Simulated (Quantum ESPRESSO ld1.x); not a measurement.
Problem. Coherent X-ray form factor from a spherical all-electron density. Method: Dirac Kohn-Sham, relativistic LDA (MacDonald-Vosko exchange, VWN5 correlation), spin-unpolarised, spherical densities, point nucleus; computed with ld1.x of Quantum ESPRESSO 7.5.

sin(theta)/lambda (1/angstrom)  f0 (electrons)
0.05                                    97.133
0.1                                     94.668
0.15                                    90.967
0.2                                     86.495
0.25                                    81.703
0.3                                     76.940
0.4                                     68.267
0.5                                     61.089
0.6                                     55.227
0.8                                     46.254
1                                       39.661
1.25                                    33.399
1.5                                     28.377
2                                       20.728

The species is in the configuration that NIST lists as its ground one. Which atom or ion scatters so?

Solution. The mendelevium ion Md3+, [Rn] 5f12. Extrapolating in s^2 from the first two rows gives f0(0) = 98.0, near the electron count 98; among species with that count, the fall with angle is slower the higher Z, and the table is that of Z = 101; from so few rows the species is fixed only to a neighbour or two.

Cost: the calculation behind this needed 0.94 s of wall time on one thread of Intel Xeon at 2.6 GHz. The host was shared, so the time is rough.
